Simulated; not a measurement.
The silver ion Ag2+, 45 electrons, occupied as [Kr] 4d8 5d1 (not the ground configuration).

Method: scalar-relativistic Kohn-Sham, r2SCAN, spin-polarised, spherical densities, finite nucleus; open shells are filled with parallel spins first (spin-orbit coupling, left out, can overturn this in heavy ions); meta-GGA in the generalised Kohn-Sham scheme; Fermi nuclear charge, rms radius 4.5454 fm; computed with a radial shooting solver on a logarithmic mesh with Libxc functionals.

Energy parts (hartree):
total: -5314.70183
kinetic: 5521.58943
electron-nucleus: -12795.08471
Hartree: 2107.33157
exchange-correlation: -148.53812

Orbitals (lengths in bohr, moments of r in powers of bohr):
| orbital | occ. | eigenvalue (hartree) | <r^2> | <1/r> |
|---|---|---|---|---|
| 1s up | 1 | -933.8757 | 0.001309 | 49.43 |
| 1s down | 1 | -933.8760 | 0.001309 | 49.43 |
| 2s up | 1 | -139.0540 | 0.02145 | 11.24 |
| 2s down | 1 | -139.0311 | 0.02144 | 11.25 |
| 2p up | 3 | -124.7438 | 0.01692 | 10.85 |
| 2p down | 3 | -124.7269 | 0.01691 | 10.85 |
| 3s up | 1 | -26.68282 | 0.1546 | 3.958 |
| 3s down | 1 | -26.67744 | 0.1546 | 3.957 |
| 3p up | 3 | -21.94666 | 0.1564 | 3.764 |
| 3p down | 3 | -21.93873 | 0.1564 | 3.763 |
| 3d up | 5 | -14.49947 | 0.1424 | 3.530 |
| 3d down | 5 | -14.48230 | 0.1424 | 3.529 |
| 4s up | 1 | -4.79523 | 0.9349 | 1.511 |
| 4s down | 1 | -4.71634 | 0.9333 | 1.514 |
| 4p up | 3 | -3.40929 | 1.116 | 1.366 |
| 4p down | 3 | -3.32779 | 1.117 | 1.368 |
| 4d up | 5 | -1.40030 | 1.831 | 1.064 |
| 4d down | 3 | -1.32037 | 1.858 | 1.060 |
| 5s up | 0 | -0.91889 | 6.567 | 0.5373 |
| 5s down | 0 | -0.86606 | 6.518 | 0.5367 |
| 5p up | 0 | -0.65177 | 9.696 | 0.4344 |
| 5p down | 0 | -0.59801 | 9.470 | 0.4389 |
| 5d up | 1 | -0.35449 | 21.11 | 0.2875 |

The highest occupied level is 5d up at -9.646 eV. The configuration is held as typed, so some empty levels lie below it. The electron density at the nucleus is 1.493e+05 e/bohr^3 (large components only). The density falls to 0.001 e/bohr^3 at r = 4.58 bohr. The spin density at the nucleus is -1.847 e/bohr^3 (1s -0.005, 2s -1.369, 3s 1.095, 4s -1.568).

Run time: the run behind this took 0.28 s on one thread (processor not recorded).
